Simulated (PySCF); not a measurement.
Isomers of C7H13FSSi, mass 176.049 u with the commonest isotopes. Level of theory: PBE0/pcSseg-1 in PySCF (dipole) on a GFN2-xTB geometry, gas phase. One conformer each, none proved a minimum here; rigid rotors.

Problem. Order these by rotational constant A, smallest first.
A. `[CH3:1][C:2]#[C:3][CH2:4][C@H:5]([F:6])[SiH2:7][S:8][CH2:9][CH3:10]` with C3–C4–C5–F6 176°, C4–C5–Si7–S8 -95°, C5–Si7–S8–C9 164°, Si7–S8–C9–C10 70°
B. `[CH3:1][S:2]/[C:3](=[CH:4]/[CH:5]1[CH2:6][CH2:7][CH2:8]1)[SiH2:9][F:10]` with C1–S2–C3–C4 0°, C3–C4–C5–C6 -144°, S2–C3–Si9–F10 133°, C4–C5–C6–C7 -129°, C5–C6–C7–C8 11°, C6–C7–C8–C5 -11°, C4–C5–C8–C7 130°
C. `[CH3:1][C@:2]([SiH3:3])([C:4](=[S:5])[CH2:6][F:7])[CH:8]1[CH2:9][CH2:10]1` with C1–C2–C4–S5 20°, C2–C4–C6–F7 -40°, C1–C2–C8–C9 56°

Solution. A (981.5 MHz), C (1077 MHz), B (1139 MHz).

Problem. Order these by dipole moment, largest first.
A. `[CH3:1][C@:2]([SiH3:3])([C:4](=[S:5])[CH2:6][F:7])[CH:8]1[CH2:9][CH2:10]1` with C1–C2–C4–S5 20°, C2–C4–C6–F7 -40°, C1–C2–C8–C9 56°
B. `[CH2:1]=[CH:2][CH2:3][C@:4]([CH3:5])([SiH3:6])[C:7](=[S:8])[CH2:9][F:10]` with C1–C2–C3–C4 -123°, C2–C3–C4–C5 -69°, C3–C4–C7–S8 -143°, C4–C7–C9–F10 33°
C. `[CH3:1][S:2]/[C:3](=[CH:4]/[CH:5]1[CH2:6][CH2:7][CH2:8]1)[SiH2:9][F:10]` with C1–S2–C3–C4 0°, C3–C4–C5–C6 -144°, S2–C3–Si9–F10 133°, C4–C5–C6–C7 -129°, C5–C6–C7–C8 11°, C6–C7–C8–C5 -11°, C4–C5–C8–C7 130°
D. `[CH3:1][C:2]#[C:3][CH2:4][C@H:5]([F:6])[SiH2:7][S:8][CH2:9][CH3:10]` with C3–C4–C5–F6 176°, C4–C5–Si7–S8 -95°, C5–Si7–S8–C9 164°, Si7–S8–C9–C10 70°

Solution. D (2.59 D), C (2.37 D), A (2.04 D), B (1.79 D).

Problem. Order these by rotational constant B, smallest first.
A. `[CH3:1][C@:2]([SiH3:3])([C:4](=[S:5])[CH2:6][F:7])[CH:8]1[CH2:9][CH2:10]1` with C1–C2–C4–S5 20°, C2–C4–C6–F7 -40°, C1–C2–C8–C9 56°
B. `[CH3:1][S:2]/[C:3](=[CH:4]/[CH:5]1[CH2:6][CH2:7][CH2:8]1)[SiH2:9][F:10]` with C1–S2–C3–C4 0°, C3–C4–C5–C6 -144°, S2–C3–Si9–F10 133°, C4–C5–C6–C7 -129°, C5–C6–C7–C8 11°, C6–C7–C8–C5 -11°, C4–C5–C8–C7 130°
C. `[CH2:1]=[CH:2][CH2:3][C@:4]([CH3:5])([SiH3:6])[C:7](=[S:8])[CH2:9][F:10]` with C1–C2–C3–C4 -123°, C2–C3–C4–C5 -69°, C3–C4–C7–S8 -143°, C4–C7–C9–F10 33°
D. `[CH3:1][C:2]#[C:3][CH2:4][C@H:5]([F:6])[SiH2:7][S:8][CH2:9][CH3:10]` with C3–C4–C5–F6 176°, C4–C5–Si7–S8 -95°, C5–Si7–S8–C9 164°, Si7–S8–C9–C10 70°

Solution. B (644.7 MHz), D (693.3 MHz), A (794.4 MHz), C (821.8 MHz).

```csv
SMILES,point group,Ia (u·Å²),Ib (u·Å²),Ic (u·Å²),κ,μa (D),μb (D),μc (D)
C[C@]([SiH3])(C(=S)CF)C1CC1,C1,469.11,636.19,654.22,-0.86,2.02,0.22,0.12
CC#CC[C@H](F)[SiH2]SCC,C1,514.91,728.93,1151.69,-0.06,1.23,2.00,1.09
CS/C(=C/C1CCC1)[SiH2]F,C1,443.66,783.91,1119.90,-0.44,0.40,2.24,0.64
C=CC[C@](C)([SiH3])C(=S)CF,C1,508.76,614.96,668.43,-0.45,1.21,1.25,0.43
```

Run times: 4 timed runs behind this (PBE0/pcSseg-1 NMR shielding; inputs of 23 atoms) needed 70 s to 1.8 min of wall time each, on one thread of various Arm Neoverse and Intel Xeon processors. The hosts were shared with other jobs.
